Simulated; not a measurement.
Two structures of CH10OSi2, closed shell, reached by relaxing down either side of one saddle point (PBE0-D4/def2-TZVP). Energies are electronic, without zero-point energy. Computed with an electronic-structure code (basis: def2-TZVPP and def2-QZVPP); correlated methods freeze the cores. Extrapolation: Hartree–Fock as exp(−7.88 √X), correlation as X^−2.97. First:

```csv
atom,x (Å),y (Å),z (Å)
Si1,-0.4280,0.1895,0.3078
H2,0.2522,1.5147,0.2857
O3,-1.8483,0.2752,1.1278
C4,-2.8972,1.1288,0.7354
H5,-0.6532,-0.2404,-1.1008
H6,0.4031,-0.8063,1.0239
H7,2.1899,0.0368,-1.0322
Si8,2.9483,-1.2304,-0.8573
H9,-3.2609,0.8830,-0.2694
H10,-3.7209,1.0060,1.4405
H11,-2.5857,2.1800,0.7458
H12,2.0462,-2.3827,-1.1023
H13,3.4844,-1.2958,0.5247
H14,4.0700,-1.2584,-1.8298
```

Second:

| atom | x (Å) | y (Å) | z (Å) |
| --- | --- | --- | --- |
| Si1 | -0.2998 | -1.0999 | 0.0438 |
| H2 | 1.5832 | 2.7603 | -0.3233 |
| O3 | -0.7398 | 0.4833 | 0.1796 |
| C4 | -2.0623 | 0.8748 | 0.4715 |
| H5 | -1.0963 | -1.7680 | -1.0292 |
| H6 | -0.5952 | -1.8301 | 1.3134 |
| H7 | 1.0204 | 2.2836 | -0.1988 |
| Si8 | 1.9854 | -1.1497 | -0.4464 |
| H9 | -2.7618 | 0.5218 | -0.2950 |
| H10 | -2.3866 | 0.4900 | 1.4453 |
| H11 | -2.0985 | 1.9651 | 0.4993 |
| H12 | 2.4136 | -2.5704 | -0.5687 |
| H13 | 2.7716 | -0.5061 | 0.6385 |
| H14 | 2.2659 | -0.4546 | -1.7301 |

**Question.** Which bonds change from the first to the second?

**Answer.** CH₆OSi ([CH3][O][SiH3]) + SiH₄ → CH₈OSi₂ ([CH3][O][SiH2][SiH3]) + H₂; bonds formed: Si1–Si8, H2–H7; bonds broken: Si1–H2, H7–Si8.

**Question.** Give the saddle point's structure and its height above each. (Judge from chemistry; the value comes from the calculation.)

**Answer.** The calculation gives: 65.71 kcal/mol above the first and 59.63 kcal/mol above the second (CCSD(T) at an estimated basis limit (MP2 extrapolated from triple and quadruple zeta, plus CCSD(T) − MP2 in triple zeta)).
| atom | x (Å) | y (Å) | z (Å) |
| --- | --- | --- | --- |
| Si1 | -0.1612 | -0.4647 | 0.1607 |
| H2 | 0.2738 | 1.1886 | -0.1759 |
| O3 | -1.4107 | 0.1610 | 1.0336 |
| C4 | -2.2873 | 1.1664 | 0.5806 |
| H5 | -0.5828 | -0.8061 | -1.2162 |
| H6 | 0.1892 | -1.5165 | 1.1530 |
| H7 | 1.0469 | 0.5555 | -0.2852 |
| Si8 | 2.2827 | -0.9654 | -0.5787 |
| H9 | -2.7200 | 0.9164 | -0.3942 |
| H10 | -3.0941 | 1.2647 | 1.3080 |
| H11 | -1.7776 | 2.1320 | 0.4940 |
| H12 | 2.0584 | -2.4022 | -0.9104 |
| H13 | 3.2243 | -0.9093 | 0.5772 |
| H14 | 2.9582 | -0.3204 | -1.7466 |

T1 diagnostic: at most 0.014.

Labels in which every atom is bracketed show which atoms are joined, not bond orders.

For scale, one of the runs: CCSD(T)/def2-TZVPP, 286 basis functions, launched by `dft run in.yaml --threads 8 --pin off --events-out ev --progress --plain --max-ram 19148MiB`. Hardware: 8 CPU threads of an Intel Xeon 6975P-C, shared host. Wall time 37 s; peak host memory 8.8 GiB.
